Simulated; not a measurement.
Ideal-gas functions of `C[Se][GeH2][Cl]` at 800 K and 1 bar, from a frequency run at PBE0-D4/def2-TZVP.

Molar mass 204.07 g/mol, point group C1 (symmetry number 1), electronic degeneracy 1, moments of inertia 135.818, 432.432, 503.29 u Å². Harmonic wavenumbers (cm⁻¹, unscaled): 49, 109, 126, 160, 300, 411, 466, 608, 649, 748, 841, 921, 933, 1309, 1461, 1470, 2155, 2183, 3078, 3180, 3184.

Use S(trans) = R[1.5 ln M + 2.5 ln T − 1.1517]; rotational temperatures θ = 24.2544 K / I; S(rot) = R[ln(√π/σ · √(T³/θAθBθC)) + 1.5]; for each mode x = 1.438777 ν̃/T, S = R[x/(eˣ − 1) − ln(1 − e⁻ˣ)] and H = RT x/(eˣ − 1); 1 cm⁻¹ = 0.0119627 kJ/mol; R = 8.31446 J/(mol·K).

Q: By hand: the entropy, in J/(mol·K).

A: Translation 195.7. Rotation: θ = 0.1786, 0.0561, 0.0482 K, giving 132.3. Vibration, mode by mode: 28.51, 21.88, 20.68, 18.70, 13.54, 11.01, 10.02, 7.97, 7.49, 6.45, 5.62, 5.01, 4.92, 2.88, 2.33, 2.30, 0.86, 0.82, 0.22, 0.18, 0.18, in all 171.6. Electronic 0.0. Sum 499.6 J/(mol·K).

Q: By hand: H − E and G − E in kJ/mol, counted from the electronic energy.

A: Zero-point energy ½ × 24341 × 0.0119627 = 145.6; thermal vibration 62.0; translation, rotation and pV give 4 RT = 26.6. H − E = 234.2 kJ/mol, and G − E = 234.2 − 800 × 499.6/1000 = -165.5 kJ/mol.

Vibration gives 34 % of the entropy, 71.1 J/(mol·K) of it from the modes under 150 cm⁻¹: soft modes count most, and the harmonic formula is weakest for them. The sum counts one conformer and one mirror image; others add a mixing term.

Wall-clock times of runs on this molecule (9 atoms): PBE0-D4/def2-TZVP relaxation, 34 s; PBE0-D4/def2-TZVP vibrational analysis, 2.1 min. They ran on 4 threads of Intel Xeon Platinum 8581C. The hosts were shared, and the program was a development build.
